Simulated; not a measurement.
## Ligand exchange: C2H5BrSn + C3H7N → C2H7NSn + C3H5Br

Gas-phase species: C2H5BrSn `C[CH2][Sn][Br]`, singlet; C3H7N (allylamine) `C=CCN`, singlet; C2H7NSn `C[CH2][Sn][NH2]`, singlet; C3H5Br (allyl bromide) `C=CCBr`, singlet. The partners trade Br for NH2: Sn–Br and C–NH2 bonds give way to Sn–NH2 and C–Br.

Shapes, held fixed at every level: PBE0-D4/def2-TZVP. Flexible molecules stand in one conformer, not always the lowest. Programs: an electronic-structure code. The zero-point and thermal change to 298 K, harmonic and unscaled (PBE0-D4/def2-TZVP), is -5.7 kJ/mol.

(1) Estimate ΔH(298 K) of this reaction.

Answers

(1) The highest level, CCSD(T)/def2-TZVPP, gives ΔH(298 K) = +66.0 kJ/mol; the levels span +63.8 to +96.6. The column of differences is taken from that level and isn't an error. No measured value is set beside it here. For atoms past krypton def2 sets carry core potentials with scalar relativity. Relativity is left out for Br. Outer-core shells of Br, Sn are correlated, in sets that cover them unevenly.

```
                level                   kind  ΔH(298 K) (kJ/mol)  less CCSD(T)/def2-TZVPP
        HF/def2-TZVPP           Hartree–Fock               +96.6                    +30.6
  B3LYP-D4/def2-TZVPP          global hybrid               +73.5                     +7.5
r2SCAN0-D4/def2-TZVPP          global hybrid               +79.2                    +13.2
    B2PLYP/def2-TZVPP          double hybrid               +70.2                     +4.2
         MP2/def2-SVP    perturbation theory               +86.8                    +20.8
       MP2/def2-TZVPP    perturbation theory               +63.8                     -2.2
   CCSD(T)/def2-TZVPP  coupled cluster or CI               +66.0                      0.0
```

Cost: 24 timed runs behind this (inputs of 9 to 11 atoms) took 2.2 s to 3 min of wall time each (median 4.5 s), on 2 to 4 threads of various Arm Neoverse and Intel Xeon processors (where recorded). Among them: B3LYP-D4/def2-TZVPP single point (4 runs), 2.3 to 4.3 s each; PBE0-D4/def2-TZVP vibrational analysis (4 runs), 70 s to 2.4 min each. This isn't a like-for-like benchmark. Some hosts were shared, so the times are rough. The program was a development build.
